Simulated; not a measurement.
Input:

Input:
```yaml
crystal:
  periodic: [false, false, false]
  atoms:
    - {symbol: Si, position_ang: [-0.00000000, -0.00000000, -1.51599915]}
    - {symbol: Br, position_ang: [0.00000000, 0.00000000, 0.60639966]}
basis:
  gaussian:
    orbitals: def2-TZVPD
hamiltonian:
  xc: {name: wB97M-V}
total_charge: 1
output: {forces: true}
```

Problem. What final total energy does it print?

Solution. -2863.20379 Eh (wB97M-V/def2-TZVPD). The basis has 100 functions.
